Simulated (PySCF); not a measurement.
C₄H₁₆Al₂N₂, singlet, at a GFN2-xTB geometry (such geometries of metal compounds can be far from the true shape); TPSS/6-31G in PySCF.

Input for PySCF:
```python
from pyscf import gto, scf, dft

mol = gto.Mole()
mol.atom = '''
    Al    1.235544    0.024870   -0.443319
    Al   -1.227737   -0.129151    0.446881
    N    -0.111168    1.484782   -0.050720
    C    -1.264660    2.304348    0.328792
    C     0.909506    2.439134   -0.490828
    H    -1.010079    2.990488    1.143631
    H    -1.625470    2.893580   -0.521080
    H    -2.089199    1.663893    0.670655
    H     0.559846    3.022882   -1.349046
    H     1.174340    3.131776    0.315255
    H     1.821860    1.906736   -0.792627
    H     2.416124    0.134186    0.569885
    H     1.497488   -0.031744   -1.980554
    N     0.111296   -1.486479    0.050778
    C     0.581113   -2.221292    1.216139
    C    -0.238076   -2.360366   -1.059630
    H    -0.188513   -2.903212    1.594619
    H     1.481787   -2.801004    0.985260
    H     0.822565   -1.496441    1.999505
    H     0.626330   -2.944324   -1.394869
    H    -1.043668   -3.050574   -0.785371
    H    -0.580671   -1.734340   -1.889143
    H    -1.486153   -0.119648    1.985725
    H    -2.406281   -0.265657   -0.565394
'''
mol.basis = '6-31g'
mol.charge = 0
mol.spin = 0
mol.verbose = 4
mol.build()

mf = dft.RKS(mol)
mf.xc = 'tpss'
mf.kernel()
```

Q: Write the output that PySCF gives for this input, abridged.

A: 
```
PySCF version 2.14.0

[INPUT] verbose = 4
[INPUT] num. atoms = 24
[INPUT] num. electrons = 80
[INPUT] charge = 0
[INPUT] spin (= nelec alpha-beta = 2S) = 0
[INPUT] symmetry False subgroup None
[INPUT] Mole.unit = angstrom
[INPUT] Symbol           X                Y                Z      unit          X                Y                Z       unit  Magmom
[...]
nuclear repulsion = 582.09861123922
number of shells = 76
number of NR pGTOs = 288
number of NR cGTOs = 112
basis = 6-31g
ecp = {}

******** <class 'pyscf.dft.rks.RKS'> ********
method = RKS
initial guess = minao
damping factor = 0
level_shift factor = 0
DIIS = <class 'pyscf.scf.diis.CDIIS'>
diis_start_cycle = 1
diis_space = 8
diis_damp = 0
SCF conv_tol = 1e-09
SCF conv_tol_grad = None
SCF max_cycles = 50
direct_scf = True
direct_scf_tol = 1e-13
XC library pyscf.dft.libxc version 7.1.2
    S. Lehtola, C. Steigemann, M. J. T. Oliveira, and M. A. L. Marques,  SoftwareX 7, 1–5 (2018)
XC functionals = tpss
    J. Tao, J. P. Perdew, V. N. Staroverov, and G. E. Scuseria,  Phys. Rev. Lett. 91, 146401 (2003)
    J. P. Perdew, J. Tao, V. N. Staroverov, and G. E. Scuseria,  J. Chem. Phys. 120, 6898 (2004)
    J. Tao, J. P. Perdew, V. N. Staroverov, and G. E. Scuseria,  Phys. Rev. Lett. 91, 146401 (2003)
    J. P. Perdew, J. Tao, V. N. Staroverov, and G. E. Scuseria,  J. Chem. Phys. 120, 6898 (2004)
radial grids:
    Treutler-Ahlrichs [JCP 102, 346 (1995); DOI:10.1063/1.469408] (M4) radial grids

becke partition: Becke, JCP 88, 2547 (1988); DOI:10.1063/1.454033
pruning grids: <function nwchem_prune>
grids dens level: 3
symmetrized grids: False
atomic radii adjust function: <function treutler_atomic_radii_adjust>
small_rho_cutoff = 0
Set gradient conv threshold to 3.16228e-05
Initial guess from minao.
tot grids = 279568
init E= -756.796908518858
[...]
cycle= 1 E= -756.301212300348  delta_E= 0.496  |g|= 0.528  |ddm|= 4.26
[...]
cycle= 2 E= -756.210748697309  delta_E= 0.0905  |g|= 0.815  |ddm|= 1.55
[...]
cycle= 3 E= -756.372195642945  delta_E= -0.161  |g|= 0.135  |ddm|= 1.12
[...]
cycle= 4 E= -756.376662002099  delta_E= -0.00447  |g|= 0.0428  |ddm|= 0.214
[...]
cycle= 5 E= -756.377112313474  delta_E= -0.00045  |g|= 0.00874  |ddm|= 0.0505
[...]
cycle= 6 E= -756.377129099792  delta_E= -1.68e-05  |g|= 0.00508  |ddm|= 0.0161
[...]
cycle= 7 E= -756.37713498147  delta_E= -5.88e-06  |g|= 0.000648  |ddm|= 0.00577
[...]
cycle= 8 E= -756.377135114217  delta_E= -1.33e-07  |g|= 0.000165  |ddm|= 0.00135
[...]
cycle= 9 E= -756.377135122254  delta_E= -8.04e-09  |g|= 4.82e-05  |ddm|= 0.000268
[...]
cycle= 10 E= -756.377135122922  delta_E= -6.68e-10  |g|= 9.81e-06  |ddm|= 7.42e-05
[...]
Extra cycle  E= -756.377135122906  delta_E= 1.59e-11  |g|= 1.23e-05  |ddm|= 3.38e-05
converged SCF energy = -756.377135122906
```
